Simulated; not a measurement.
Results of a calculation; reference values are marked as such.
All-electron atom: Fm+ in [Rn] 5f11 7s1 7p1 (not the ground configuration). Code: a radial shooting solver on a logarithmic mesh with Libxc functionals. Model: scalar-relativistic Kohn-Sham, PBE, spin-polarised, spherical densities, finite nucleus; open shells are filled with parallel spins first (spin-orbit coupling, left out, can overturn this in heavy ions); Fermi nuclear charge, rms radius 5.89 fm (estimated from 0.836 A^(1/3) + 0.57 fm).

X-ray form factor f0, the Fourier transform of the density (f0(0) = 99):

| sin(theta)/lambda (1/angstrom) | f0 (electrons) |
|---|---|
| 0.05 | 97.587 |
| 0.1 | 94.157 |
| 0.15 | 89.890 |
| 0.2 | 85.295 |
| 0.25 | 80.574 |
| 0.3 | 75.918 |
| 0.4 | 67.429 |
| 0.5 | 60.395 |
| 0.6 | 54.640 |
| 0.8 | 45.757 |
| 1 | 39.168 |
| 1.25 | 32.902 |
| 1.5 | 27.879 |
| 2 | 20.253 |

The calculation behind this needed 0.45 s of wall time on one thread (processor not recorded).
